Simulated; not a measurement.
Reactions of C2H9AlSi2 (`[AlH2][CH]1[SiH2]C1[SiH3]`).

Calculated with an electronic-structure code (gas phase, PBE0-D4/def2-TZVP geometries, no zero-point term in ΔE). CCSD(T)/CBS is the MP2 limit (def2-TZVPP, def2-QZVPP) plus CCSD(T) − MP2 in def2-TZVPP, frozen cores. This one scheme is used for every species, atoms too. DFT in def2-TZVPP. Open shells (•) are unrestricted, without spin–orbit coupling. Spin–orbit coupling would lower the free atoms: a little for Al, C, Si. Bonds to Se are less sure, by a few kJ/mol each and by 10 to 20 or more in all where they break to atoms, as the def2 sets lack core-valence functions. Scalar relativity is left out up to krypton. One conformer a species, not always the lowest.

```csv
reaction,CCSD(T)/CBS(def2) (eV)
`[AlH2][C@@H]1[SiH2][C@H]1[SiH3]` + `[NH2][AlH][SeH]` → `[SiH3][NH][AlH][SeH]` + `[AlH2][CH]1C[SiH2]1`,-0.42
`[AlH2][C@@H]1[SiH2][C@H]1[SiH3]` → `[AlH2][CH]1C[SiH2]1` + `[SiH2]`,2.60
`[AlH2][C@@H]1[SiH2][C@H]1[SiH3]` + `CCN` → `CCN[SiH3]` + `[AlH2][CH]1C[SiH2]1`,-0.31
`[AlH2][C@@H]1[SiH2][C@H]1[SiH3]` → `C[C@@H]1[AlH][Si@H]1[SiH3]`,0.39
`[AlH2][C@@H]1[SiH2][C@H]1[SiH3]` + `O=CO` → `O=CO[SiH3]` + `[AlH2][CH]1C[SiH2]1`,-0.67
`[AlH2][C@@H]1[SiH2][C@H]1[SiH3]` + `CC(N)O` → `CC(O)N[SiH3]` + `[AlH2][CH]1C[SiH2]1`,?
`[AlH2][C@@H]1[SiH2][C@H]1[SiH3]` + `OC(O)(O)F` → `OC(O)(F)O[SiH3]` + `[AlH2][CH]1C[SiH2]1`,?
`[AlH2][C@@H]1[SiH2][C@H]1[SiH3]` → `C[SiH2][SiH]1[CH2][AlH]1`,?
`[AlH2][C@@H]1[SiH2][C@H]1[SiH3]` → Al• + 2 C• + 9 H• + 2 Si•,47.18
`[AlH2][C@@H]1[SiH2][C@H]1[SiH3]` + `CSCS` → `CSCS[SiH3]` + `[AlH2][CH]1C[SiH2]1`,-0.46
```

Task: Fill in the missing values. (Best estimate.)

Result: the program gave: `[AlH2][C@@H]1[SiH2][C@H]1[SiH3]` + `CC(N)O` → `CC(O)N[SiH3]` + `[AlH2][CH]1C[SiH2]1`: -0.30 eV; `[AlH2][C@@H]1[SiH2][C@H]1[SiH3]` + `OC(O)(O)F` → `OC(O)(F)O[SiH3]` + `[AlH2][CH]1C[SiH2]1`: -0.74 eV; `[AlH2][C@@H]1[SiH2][C@H]1[SiH3]` → `C[SiH2][SiH]1[CH2][AlH]1`: -0.15 eV.

Largest T1 diagnostic: 0.018, for Al•.

Wall times of runs on species here (3 to 14 atoms): PBE0-D4/def2-TZVPP single point (17 runs), 0.25 to 10 s each on 2 to 4 threads; PBE0-D4/def2-TZVP relaxation (17 runs), 1.3 s to 1.7 min each on 2 to 4 threads; PBE0-D4/def2-TZVP vibrational analysis (11 runs), 0.9 s to 5 min each on 2 to 4 threads; CCSD(T)/def2-QZVPP single point (2 runs), 2.1 s to 8 min each on 2 threads. They ran on various AMD EPYC, Arm Neoverse and Intel Xeon processors (where recorded). Some hosts were shared, and the program was a development build.
